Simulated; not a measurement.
The numbers below are computed, except where a source is named.
Es85+, configuration [Ne] 3s2 3p2.

Code: a radial shooting solver on a logarithmic mesh with Libxc functionals. Model: scalar-relativistic Kohn-Sham, PBE, spin-unpolarised, spherical densities, point nucleus.

Energy parts (hartree):
total: -23553.1381
kinetic: 30667.6954
electron-nucleus: -55608.3497
Hartree: 1619.1070
exchange-correlation: -231.5909

Orbitals (lengths in bohr, moments of r in powers of bohr; <r^-3> diverges for s and p1/2; r(90%) holds 90 % of the orbital's charge):
orbital  occ.  eigenvalue (hartree)      <r>  <r^-3>       <r^4>  r(90%)
1s          2             -5437.966  0.01215       -   1.297e-07  0.0227
2s          2             -1288.674  0.05056       -  0.00001634  0.0792
2p          6             -1097.612  0.04807   67050  0.00001588  0.0786
3s          2             -517.9238   0.1239       -   0.0004568   0.181
3p          2             -463.2325   0.1270   19820   0.0005320   0.189

The highest occupied level is 3p at -12605.2 eV. Summed over all electrons, <r^2> = 0.09607 bohr^2, which gives a Langevin (diamagnetic) susceptibility term of -0.0761 x 10^-6 cm^3/mol. For comparison, the ionisation energy in NIST's Atomic Spectra Database is 13810 eV (theoretical). In exact Kohn-Sham theory the highest level is minus the ionisation energy, but local and semilocal functionals leave it too shallow, through self-interaction and a potential that decays too fast; potentials with the right tail come closer. The density falls to 0.001 e/bohr^3 at r = 0.40 bohr.

Beside tabulated values, note that spin-unpolarised runs miss the spin-polarisation part of the exchange energy of open shells, and scalar-relativistic runs lack spin-orbit coupling.

Timing: the run behind this took 0.06 s of wall time on one thread (processor not recorded).
